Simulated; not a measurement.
```yaml
crystal:
  periodic: [false, false, false]
  atoms:
    - {symbol: O, position_ang: [-2.091126, 0.536084, -0.225062]}
    - {symbol: Si, position_ang: [-0.470539, 0.721802, 0.061128]}
    - {symbol: Ga, position_ang: [0.970770, -0.061085, -1.702600]}
    - {symbol: C, position_ang: [0.224769, -0.623852, 1.232364]}
    - {symbol: F, position_ang: [1.054879, -1.436606, 0.400358]}
    - {symbol: H, position_ang: [-2.696779, 0.997751, 0.356261]}
    - {symbol: H, position_ang: [-0.253653, 2.048063, 0.715722]}
    - {symbol: H, position_ang: [0.458987, -1.093824, -2.767735]}
    - {symbol: H, position_ang: [2.458850, 0.442105, -1.764323]}
    - {symbol: H, position_ang: [-0.526368, -1.287609, 1.666647]}
    - {symbol: H, position_ang: [0.870209, -0.242821, 2.027231]}
basis:
  gaussian: {orbitals: pcseg-2, final_grid: {core_spheres: 5, valence_spheres: 4, degree: 11}}
hamiltonian: {xc: {name: r2SCANh}, dispersion: d3bj}
output: {forces: true}
```

```sh
$ dft run in.yaml --threads 4 --pin off --events-out ev --progress --plain --max-ram 10444MiB
```

Output, abridged:

```
Warning: the engine holds no damping parameters fitted to this dispersion correction and functional, so the run takes those fitted to r2scanh beside the three-body term, which d3bj leaves out (hamiltonian.dispersion, under Limitations)
Functional definition: r2SCANh
1417 factors; their error is unknown
mean field evaluation 1: about -66146.5355 eV, gradient 6.6e1 eV
mean field evaluation 2: about -66134.5554 eV, gradient 1.0e2 eV
mean field evaluation 4: about -66153.9868 eV, gradient 5.7e0 eV
mean field evaluation 8: about -66154.0886 eV, gradient 1.7e0 eV
mean field evaluation 16: about -66154.1884 eV, gradient 6.2e-3 eV
mean field -66154.18839725 eV, -2431.1215826797 hartree, gradient 6.9e-5 eV, S^2 0.000000; 0 other end points of the search recorded, 0 dependent functions left out
reference -66154.18841938 eV, -2431.1215834929 hartree; 37, 37 occupied and 214, 214 virtual orbitals, 1417 factors
Total energy: -66154.25722691 eV, -2431.1241121228 hartree
Atom 0 at    -2.091126     0.536084    -0.225062 Å, force    -0.012206     0.170123     0.089830 eV/Å
Atom 1 at    -0.470539     0.721802     0.061128 Å, force    -0.111957    -0.167596    -0.056369 eV/Å
Atom 2 at     0.970770    -0.061085    -1.702600 Å, force     0.153065    -0.015713    -0.008420 eV/Å
Atom 3 at     0.224769    -0.623852     1.232364 Å, force    -0.126465     0.266195     0.245651 eV/Å
Atom 4 at     1.054879    -1.436606     0.400358 Å, force     0.095456    -0.107953    -0.125607 eV/Å
Atom 5 at    -2.696779     0.997751     0.356261 Å, force     0.123233    -0.061462    -0.085259 eV/Å
Atom 6 at    -0.253653     2.048063     0.715722 Å, force    -0.042451    -0.056487    -0.000778 eV/Å
Atom 7 at     0.458987    -1.093824    -2.767735 Å, force     0.079344     0.121750     0.117101 eV/Å
Atom 8 at     2.458850     0.442105    -1.764323 Å, force    -0.216055    -0.081752    -0.005656 eV/Å
Atom 9 at    -0.526368    -1.287609     1.666647 Å, force     0.090042     0.028473    -0.002249 eV/Å
Atom 10 at     0.870209    -0.242821     2.027231 Å, force    -0.032006    -0.095578    -0.168244 eV/Å
Dipole moment:    -0.286626     0.302693     0.493005 e Å
```

Hardware: 4 threads of an Arm Neoverse V2 on a shared host. Wall time 4.7 s, peak host memory 0.76 GiB.
